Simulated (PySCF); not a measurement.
A PySCF script (with the pyscf-properties extension) for the NMR shieldings of `[CH2](/C(OC)=C\Cl)[GeH3]`, C4H9ClGeO, on a GFN2-xTB geometry:

```python
import basis_set_exchange as bse
import numpy as np
from pyscf import gto, dft
from pyscf.prop import nmr

atoms = """
C    -2.029807   -0.659594   -0.533264
O    -0.643875   -0.519544   -0.336562
C    -0.166847    0.598137    0.276316
C    -0.920040    1.602834    0.715566
Cl   -0.193404    2.971631    1.480409
C     1.319280    0.534381    0.383401
Ge    1.939805   -1.173660   -0.389366
H    -2.165888   -1.623811   -1.019079
H    -2.418245    0.134145   -1.177832
H    -2.565449   -0.650660    0.420412
H    -1.991340    1.668328    0.647373
H     1.621447    0.624164    1.428428
H     1.765393    1.382668   -0.139161
H     1.387711   -2.352130    0.335770
H     1.618957   -1.289500   -1.839875
H     3.434705   -1.238446   -0.263948
"""
names = dict.fromkeys(["C", "O", "Cl", "Ge", "H"], "pcSseg-1")
basis = {el: gto.basis.parse(bse.get_basis(n, elements=[el], fmt="nwchem")) for el, n in names.items()}
mol = gto.M(atom=atoms, basis=basis, charge=0, verbose=0)
mf = dft.RKS(mol, xc="PBE0")
mf.grids.level = 2
mf.grids.alignment = dft.numint.BLKSIZE   # the property module wants whole blocks of grid points
mf.conv_tol = 1e-9
mf.kernel()

calc = nmr.RKS(mf)   # GIAO
C = mf.mo_coeff
Co = C[:, mf.mo_occ > 0]
resp = mf.gen_response(singlet=True, hermi=2)
def vind(x):   # induced exchange potential for any number of trial vectors
    d = np.einsum("pi,xij,qj->xpq", C, 2 * x.reshape(-1, C.shape[1], Co.shape[1]), Co, optimize=True)
    return np.einsum("xpq,pi,qj->xij", resp(d - d.transpose(0, 2, 1)), C, Co, optimize=True).ravel()
mo1, _ = nmr.rhf.solve_mo1(calc, with_cphf=vind)
sigma = calc.kernel(mo1)
for i, s in enumerate(sigma):   # ppm
    print("%2d %-2s %9.2f" % (i, mol.atom_pure_symbol(i), np.trace(s) / 3))
```

Task: Give the expected output.

Result: 
```
 0 C     131.26
 1 O     202.68
 2 C      22.75
 3 C      85.31
 4 Cl    812.98
 5 C     168.15
 6 Ge   1581.99
 7 H      27.68
 8 H      28.30
 9 H      28.30
10 H      26.60
11 H      29.39
12 H      29.40
13 H      28.09
14 H      28.08
15 H      28.31
```

These numbers come from an equivalent density-fitted implementation of the same equations, which agrees with the script to about 0.01 ppm for H and up to a few tenths of a ppm for heavy atoms, so last digits may differ.

Relativistic effects, spin–orbit coupling among them, are left out; they matter for Ge and for the light atoms bonded to it.

Size and cost of the density-fitted run: 195 basis functions, 53 s wall time on 1 thread of an Arm Neoverse V1, shared host; peak memory 1 GiB.
